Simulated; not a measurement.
Consider the ligand exchange at the Al–Br bond: `[NH2][AlH][Br]` + CH₃OH → `C[O][AlH][NH2]` + HBr.

Program: an electronic-structure code. Geometries: PBE0-D4/def2-TZVP. ΔE: electronic, gas phase. CCSD(T)/CBS adds triple-zeta CCSD(T) − MP2 to the extrapolated MP2 energy (def2 sets, frozen cores). This one scheme is used for every species. DFT in def2-TZVPP. For Br outer-core shells are correlated without core-valence functions, which leaves a few kJ/mol of doubt a bond. Scalar relativity is left out up to krypton. Each species was taken in one conformer, which may not be the lowest.

`[NH2][AlH][Br]`:

Cartesian coordinates in Å:
```
N -0.799 0.358 0.493
Al 0.616 -0.091 -0.446
Br 1.354 -2.217 -0.260
H -1.215 1.275 0.489
H -1.304 -0.260 1.107
H 1.348 0.936 -1.382
```

CH₃OH:

Z-matrix (Å, degrees):
```
C
O 1 1.409
H 1 1.097 2 112.4
H 1 1.090 2 107.0 3 -118.5
H 1 1.097 2 112.4 3 123.0
H 2 0.959 1 108.5 3 -61.6
```

`C[O][AlH][NH2]`:

Cartesian coordinates in Å:
```
C 1.709 -0.782 0.586
O 0.702 -0.182 -0.170
Al -0.899 0.262 0.125
N -1.783 1.018 -1.196
H 2.575 -0.115 0.663
H 1.384 -1.030 1.605
H 2.043 -1.709 0.106
H -1.580 0.009 1.527
H -2.741 1.322 -1.134
H -1.410 1.207 -2.111
```

HBr:

```xyz
2

Br   -0.397   -0.587    0.042
H     0.397    0.587   -0.042
```

```tsv
species	ωB97X-V energy (Eh)
`[NH2][AlH][Br]`	-2872.98607
CH₃OH	-115.73250
`C[O][AlH][NH2]`	-414.18348
HBr	-2574.52140
```

Task: Work out ΔE.

Result: ΔE = (-414.18348) + (-2574.52140) − (-2872.98607) − (-115.73250) = 0.01369 Eh = +0.37 eV. CCSD(T)/CBS gives +0.39 eV.

Largest T1 diagnostic among the species: 0.011.

From BLYP to BHLYP (50 % exact exchange), in def2-TZVPP and without D4, ΔE moves by +0.07 eV. In def2-TZVPP, CCSD(T) changes the Hartree–Fock value by −0.08 eV (the triples alone add −0.00 eV) and MP2 changes it by −0.06 eV. At CCSD(T), def2-SVP lies −0.09 eV from the extrapolated value and def2-TZVPP −0.04 eV.

Wall-clock times of runs on species here (2 to 10 atoms): CCSD(T)/def2-SVP single point (4 runs), 0.45 to 7 s each on 2 threads; wB97X-V/def2-TZVPP single point (4 runs), 1.1 to 15 s each on 2 threads; CCSD(T)/def2-TZVPP single point (4 runs), 0.89 to 42 s each on 2 threads, plus one NVIDIA H100 GPU for one of the runs; PBE0-D4/def2-TZVP vibrational analysis (3 runs), 3.5 to 80 s each on 2 threads. The processor was AMD EPYC 7R13 (where recorded). Some hosts and some GPUs were shared with other jobs. The program was a development build.
